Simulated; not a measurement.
Consider the substitution at a C–O bond: `C#CO[CH2][AlH][CH3]` + H₂Te → `[CH3][AlH][CH2][TeH]` + `C#CO`.

Isolated molecules relaxed with PBE0-D4/def2-TZVP; ΔE leaves out vibrations. CBS: MP2 limit from def2 TZ/QZ plus the TZ coupled-cluster correction, frozen cores. This one scheme is used for every species. Functionals use def2-TZVPP. def2 core potentials past Kr. For Te outer-core shells are correlated without core-valence functions, which leaves a few kJ/mol of doubt a bond. One conformer a species, not always the lowest. Close contacts that the SMILES don't draw, and that count in the energies: Te···Al 2.86 Å in `[CH3][AlH][CH2][TeH]`.

`C#CO[CH2][AlH][CH3]`:

Cartesian coordinates in Å:
```
C -1.218 1.612 -0.256
C -0.026 1.850 -0.271
O 1.243 1.884 -0.308
C 1.638 0.439 -0.540
Al -0.176 -0.520 -0.541
C -0.666 -1.496 1.082
H -2.283 1.640 -0.236
H 2.199 0.452 -1.476
H 2.321 0.208 0.278
H -0.742 -0.947 -1.967
H -0.362 -0.969 1.991
H -1.744 -1.674 1.145
H -0.184 -2.480 1.099
```

H₂Te:

```xyz
3

Te   -0.469    0.618   -0.055
H    -0.448   -0.752    0.875
H     0.917    0.135   -0.820
```

`[CH3][AlH][CH2][TeH]`:

Z-matrix (Å, degrees):
```
C
Al 1 1.955
H 1 1.093 2 111.8
H 1 1.093 2 112.4 3 121.5
H 1 1.096 2 110.4 3 -118.7
C 2 1.957 1 120.3 3 -137.0
Te 2 2.864 1 110.6 3 -82.3
H 2 1.589 1 123.9 3 48.2
H 6 1.091 2 118.4 1 -163.6
H 6 1.088 2 124.9 1 -16.0
H 7 1.658 2 88.1 1 -15.5
```

`C#CO`:

Cartesian coordinates in Å:
```
C 0.120 1.106 0.015
C -0.164 -0.057 -0.021
O -0.547 -1.300 -0.071
H 0.378 2.136 0.048
H 0.212 -1.886 0.029
```

Problem. Is it downhill or uphill in electronic energy at CCSD(T)/CBS, and by how much? (Estimate.)

Solution. Computed: Downhill: ΔE = -64.3 kJ/mol.

Problem. What do these levels give: PBE0-D4, ωB97X-V, ωB97M-V, MP2/def2-TZVPP, CCSD(T)/def2-TZVPP, MP2/CBS(def2)? (An estimate is asked.)

Solution. The calculation gave: PBE0-D4 -53.1, ωB97X-V -42.6, ωB97M-V -47.7, MP2/def2-TZVPP -64.1, CCSD(T)/def2-TZVPP -53.9, MP2/CBS(def2) -74.5 kJ/mol.

Largest T1 diagnostic among the species: 0.013.

In def2-TZVPP, CCSD(T) changes the Hartree–Fock value by −6.7 kJ/mol (the triples alone add +0.4 kJ/mol) and MP2 changes it by −16.9 kJ/mol.

Wall-clock times of runs on species here (3 to 13 atoms): B97M-V/def2-TZVPP single point (2 runs), 0.9 to 1.4 s each; PBE0-D4/def2-TZVPP single point (4 runs), 0.25 to 4.7 s each; wB97X-V/def2-TZVPP single point (4 runs), 0.75 to 12 s each; wB97M-V/def2-TZVPP single point (4 runs), 0.95 to 18 s each; PBE0-D4/def2-TZVP relaxation (4 runs), 1.4 to 60 s each; CCSD(T)/def2-TZVPP single point (4 runs), 0.75 s to 17 min each. They ran on 2 to 4 threads of Arm Neoverse V1 or Arm Neoverse V2 (where recorded). Some hosts were shared, and the program was a development build.
